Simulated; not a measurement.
Question: Po LVI, 29 electrons, occupied as [Ar] 3d10 4s1. All-electron calculation, Dirac Kohn-Sham, BLYP, spin-unpolarised, spherical densities, finite nucleus; Fermi nuclear charge, rms radius 5.5628 fm. Program: a radial shooting solver on a logarithmic mesh with Libxc functionals. Some entries of the table are withheld. Estimate them.

orbital,occ.,eigenvalue (Ry),<1/r> (bohr^-1),<r> (bohr)
1s1/2,2,-7074.515,105.2,0.01554
2s1/2,2,-1464.030,26.18,0.06453
2p1/2,2,-1418.173,26.14,0.05277
2p3/2,4,-1236.610,20.58,0.06188
3s1/2,2,-517.5817,9.798,0.1648
3p1/2,2,-497.3216,9.710,0.1552
3p3/2,4,-454.5759,8.257,0.1705
3d3/2,4,(1),(2),0.1473
3d5/2,6,(3),(4),0.1519
4s1/2,1,-257.4700,4.821,0.3245

Answer: 
(1) 3d3/2 eigenvalue (Ry): -422.3553
(2) 3d3/2 <1/r> (bohr^-1): 8.136
(3) 3d5/2 eigenvalue (Ry): -413.1540
(4) 3d5/2 <1/r> (bohr^-1): 7.818

Timing: the calculation behind this took 0.08 s of wall time on one thread (processor not recorded).
